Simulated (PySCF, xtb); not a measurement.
Al(H)3(MeCN) (C2H6AlN), SMILES CC#N.[AlH3] (of its parts, which are bonded in the computed structure), neutral, multiplicity 1.

Harmonic wavenumbers (cm⁻¹) from GFN2-xTB (xtb) at its own minimum, in rising order: 25, 56, 73, 302, 336, 352, 369, 395, 754, 768, 773, 982, 986, 1017, 1353, 1388, 1390, 1642, 1650, 1715, 2374, 3012, 3013, 3015.

What does PySCF with PBE0-D3(BJ)/def2-SVP give at its own minimum? (Estimate from the structure and the level; the computed values follow.)

16, 100, 100, 312, 394, 394, 530, 530, 750, 765, 765, 992, 1033, 1033, 1379, 1429, 1429, 1866, 1866, 1884, 2461, 3075, 3186, 3186. Paired by order, the mean absolute difference is 74 cm⁻¹ and the zero-point energies are 39.7 and 42.1 kcal/mol.
